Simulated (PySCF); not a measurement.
**Radial density of Rn(2+) (radon, charge +2)**

revPBE, [Xe] 4f14 5d10 6s1 6p5, 6s spin antiparallel (an excited configuration). Computed with PySCF 2.14 in x2c-QZVPPall (16s10p9d6f1g, 142 functions), with the spin-free X2C one-electron Hamiltonian (Gaussian nucleus).

```
r (bohr)  4πr²ρ (e/bohr)  4πr²(ρα − ρβ)
  0.0171           107.8         0.0092
  0.0288           129.5         0.0021
  0.0484           164.9        -0.0134
  0.0814           129.0         0.0032
   0.137           155.3        -0.0149
   0.230           90.93        -0.0277
   0.388           96.71         0.0144
   0.652           34.10        -0.0668
    1.10           17.86        -0.1811
    1.84           5.332        -0.1352
    3.10           1.133         0.1535
    5.22         0.02000         0.0040
```

Densities and radii are taken from the X2C orbitals without a picture-change correction, which distorts them close to the nucleus.

Spin-orbit coupling, absent here, splits the open shell strongly. With the s spin flipped the determinant is a mixture of two multiplicities, not a spectroscopic state.
